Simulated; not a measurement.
Reactions of `C[SiH](F)N[SiH2]O`.

Isolated molecules relaxed with PBE0-D4/def2-TZVP; ΔE leaves out vibrations. CCSD(T)/CBS adds triple-zeta CCSD(T) − MP2 to the extrapolated MP2 energy (def2 sets, frozen cores). DFT in def2-TZVPP. For Br outer-core shells are correlated without core-valence functions, which leaves a few kJ/mol of doubt a bond. Scalar relativity is left out up to krypton. One conformer a species, not always the lowest.

```csv
reaction,CCSD(T)/CBS(def2) (kJ/mol)
`C[SiH](F)N[SiH2]O` + `CC[SiH3]` → `CC[SiH2]O` + `C[SiH](F)N[SiH3]`,?
`C[SiH](F)N[SiH2]O` + `NC[SiH](O)O` → `C[SiH](F)CN` + `O[SiH2]N[SiH](O)O`,?
`C[SiH](F)N[SiH2]O` + `N=C(F)Cl` → `C[SiH](F)N[SiH2]F` + `N=C(O)Cl`,-81
`C[SiH](F)N[SiH2]O` + `C[BH][ZnH]` → `O[SiH2][BH][ZnH]` + `CN[SiH](C)F`,169
`C[SiH](F)N[SiH2]O` + `FC1C=CC1` → `C[SiH2]N[SiH2]O` + `FC1=CCC1F`,236
`C[SiH](F)N[SiH2]O` + `C[SiH2]Br` → `O[SiH2][SiH2]Br` + `CN[SiH](C)F`,173
```

Problem. Fill in the missing values. (An estimate is asked.)

Solution. Computed: `C[SiH](F)N[SiH2]O` + `CC[SiH3]` → `CC[SiH2]O` + `C[SiH](F)N[SiH3]`: +20.4 kJ/mol; `C[SiH](F)N[SiH2]O` + `NC[SiH](O)O` → `C[SiH](F)CN` + `O[SiH2]N[SiH](O)O`: -2.7 kJ/mol.

Largest T1 diagnostic: 0.014, for `O[SiH2][BH][ZnH]`.

Wall times of runs on species here: PBE0-D4/def2-TZVP vibrational analysis (12 runs), 40 s to 3.6 min each. They ran on 2 to 4 threads of various AMD EPYC, Arm Neoverse and Intel Xeon processors (where recorded), plus one NVIDIA H100 GPU for 2 of the runs. Some shared hosts and GPUs; development build.
